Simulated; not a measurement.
Basis sets compared for fac-W(N2)3(CO)3 (WC₃N₆O₃). Total charge 0; singlet. Geometry PBE-D4/def2-SVP. The program on 2 threads of AMD EPYC 7R13 on a shared host and a share (18 GiB) of an NVIDIA H100 80GB HBM3; times are rough, and most runs start from earlier orbitals.

```xyz
13

W     0.026    0.011   -0.002
N    -0.449   -1.958    0.643
N    -0.699   -3.002    0.985
C     0.463    1.887   -0.617
O     0.725    2.964   -0.969
N    -1.581    0.729    1.190
N    -2.433    1.110    1.823
C     1.546   -0.682   -1.141
O     2.427   -1.073   -1.792
N    -1.349   -0.242   -1.603
N    -2.077   -0.376   -2.453
C     1.324    0.246    1.531
O     2.078    0.386    2.405
```

In the def2 sets W takes a core potential; there is no spin–orbit coupling. Single mean-field runs in def2-TZVP are fitted with def2-universal-jkfit.

| level | functions | energy (Eh) | HOMO (eV) | LUMO (eV) | wall time |
| --- | --- | --- | --- | --- | --- |
| PBE-D4/def2-SVP | 200 | -734.6490 | -6.01 | -3.04 | 4.2 s |
| PBE0-D4/def2-SVP | 200 | -734.5189 | -6.75 | -2.17 | 7.5 s |

Q: Estimate the rows for PBE-D4/def2-TZVP, PBE0-D4/def2-TZVP (with forces).

A: 
| level | functions | energy (Eh) | HOMO (eV) | LUMO (eV) | wall time |
| --- | --- | --- | --- | --- | --- |
| PBE-D4/def2-TZVP | 412 | -735.4411 | -6.11 | -3.17 | 3.3 s |
| PBE0-D4/def2-TZVP (with forces) | 412 | -735.3152 | -6.79 | -2.24 | 4.7 s |
